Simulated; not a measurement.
AlCl2(SMe) (CH₃AlCl₂S): single points at one geometry.

```yaml
crystal:
  periodic: [false, false, false]
  atoms:
    - {symbol: Al, position_ang: [0.285681, 1.491721, -0.729081]}
    - {symbol: Cl, position_ang: [2.266362, 1.160017, -0.117153]}
    - {symbol: Cl, position_ang: [-0.200884, 3.250976, -1.747653]}
    - {symbol: S, position_ang: [-1.264491, 0.045270, -0.337132]}
    - {symbol: C, position_ang: [-0.390919, -1.281831, 0.593363]}
    - {symbol: H, position_ang: [0.692743, -1.111439, 0.639937]}
    - {symbol: H, position_ang: [-0.588841, -2.235299, 0.085599]}
    - {symbol: H, position_ang: [-0.799670, -1.319415, 1.612120]}
basis:
  gaussian: {orbitals: def2-SVP, initial_orbitals: start.molden}
hamiltonian: {xc: pbe0, dispersion: d4}
scf: {omitted_lower_state_checks: [starts]}
output: {orbitals: {seedname: orbitals}}
```

The file start.molden holds the orbitals of an earlier run on this structure, at another level or in another basis.

```sh
$ dft run in.yaml --threads 2 --pin off --events-out ev --progress --plain --max-ram 32768MiB --backend cpu
```

Shortened log:

```
Functional definition: PBE0
937 factors; integrals over basis functions are off by at most 1.4e-3 eV
mean field evaluation 1: about -43537.8782 eV, gradient 6.0e0 eV
mean field evaluation 2: about -43537.9836 eV, gradient 7.5e-2 eV
mean field evaluation 4: about -43538.1250 eV, gradient 1.1e-3 eV
mean field -43538.12505282 eV, -1599.9965844900 hartree, gradient 3.8e-5 eV, S^2 0.000000; 0 other end points of the search recorded, 0 dependent functions left out
reference -43538.12508096 eV, -1599.9965855241 hartree; 36, 36 occupied and 65, 65 virtual orbitals, 937 factors
Total energy: -43538.33556805 eV, -1600.0043207822 hartree
Checks for a lower state left out: starts
```

Hardware: 2 threads of AMD EPYC 7R13 on a shared host. Wall time 1.7 s.

As the first input, with `gaussian: {orbitals: def2-TZVP, initial_orbitals: start.molden}`, `hamiltonian: {xc: pbe, dispersion: d4}`, `output: {forces: true, orbitals: {seedname: orbitals}}` (abridged; 2.9 s):

```
Functional definition: PBE
mean field -43550.26791171 eV, -1600.4428263235 hartree, gradient 2.6e-5 eV, S^2 0.000000
Total energy: -43550.51111512 eV, -1600.4517638841 hartree
Atom 0 force     0.067499     0.002476     0.012613 eV/Å
Atom 1 force     0.054614     0.004461     0.012336 eV/Å
Atom 2 force    -0.015692     0.039400    -0.025787 eV/Å
Atom 3 force    -0.099460    -0.093862     0.029503 eV/Å
Atom 4 force     0.045614    -0.054934     0.048654 eV/Å
Atom 5 force    -0.087197     0.010511    -0.019021 eV/Å
Atom 6 force     0.010441     0.070699     0.012472 eV/Å
Atom 7 force     0.024182     0.021250    -0.070769 eV/Å
Dipole moment:     0.001670    -0.380476     0.208200 e Å
Checks for a lower state left out: starts
```

First input, but with `gaussian: {orbitals: def2-TZVP, initial_orbitals: start.molden}`, `correlation: {method: mp2}` and without the key `hamiltonian` (abridged; 3.3 s):

```
Functional definition: HF
mean field -43492.51701719 eV, -1598.3205200948 hartree, gradient 9.5e-7 eV, S^2 0.000000
21 core orbitals not correlated: weight in the atoms' cores, before any rotation towards them, 1.000 or more for the frozen orbitals, at most 0.000 for the correlated occupied ones
second order -21.09161859 eV of doubles, -0.00000000 eV of singles
Total energy: -43513.60863578 eV, -1599.0956227817 hartree
Checks for a lower state left out: starts
```

The first input with `gaussian: {orbitals: def2-TZVP, initial_orbitals: start.molden}`, `hamiltonian: {xc: {name: CAM-B3LYP}, dispersion: d4}` (abridged; 4.6 s):

```
Functional definition: CAM-B3LYP
mean field -43570.94325031 eV, -1601.2026310027 hartree, gradient 2.6e-5 eV, S^2 0.000000
Total energy: -43571.16362007 eV, -1601.2107294422 hartree
Checks for a lower state left out: starts
```

The first input with `gaussian: {orbitals: def2-TZVP, initial_orbitals: start.molden}`, `hamiltonian: {xc: {name: r2SCANh}, dispersion: d4}` (abridged; 6 s):

```
Functional definition: r2SCANh
mean field -43566.56323391 eV, -1601.0416683692 hartree, gradient 9.2e-6 eV, S^2 0.000000
Total energy: -43566.62715736 eV, -1601.0440175124 hartree
Checks for a lower state left out: starts
```

As the first input, with `gaussian: {orbitals: def2-TZVP, initial_orbitals: start.molden}`, `hamiltonian: {xc: {name: PBE-QIDH}}` and without the key `output` (abridged; 6.5 s):

```
Functional definition: PBE-QIDH
mean field -43536.55552064 eV, -1599.9389052465 hartree, gradient 3.8e-6 eV, S^2 0.000000
21 core orbitals not correlated: weight in the atoms' cores, before any rotation towards them, 1.000 or more for the frozen orbitals, at most 0.000 for the correlated occupied ones
second order -23.92468893 eV of doubles, -0.00000000 eV of singles
Total energy: -43544.53042974 eV, -1600.2319777501 hartree
Checks for a lower state left out: starts
```

As the first input, with `gaussian: {orbitals: def2-TZVP, initial_orbitals: start.molden}`, `hamiltonian: {xc: {name: r2SCAN0}, dispersion: d4}` (abridged; 6 s):

```
Functional definition: r2SCAN0
mean field -43566.27593308 eV, -1601.0311102581 hartree, gradient 1.2e-5 eV, S^2 0.000000
Total energy: -43566.34739802 eV, -1601.0337365462 hartree
Checks for a lower state left out: starts
```

Geometry: r2SCAN-D4/def2-SVP.

Correlated methods freeze 21 core orbitals.
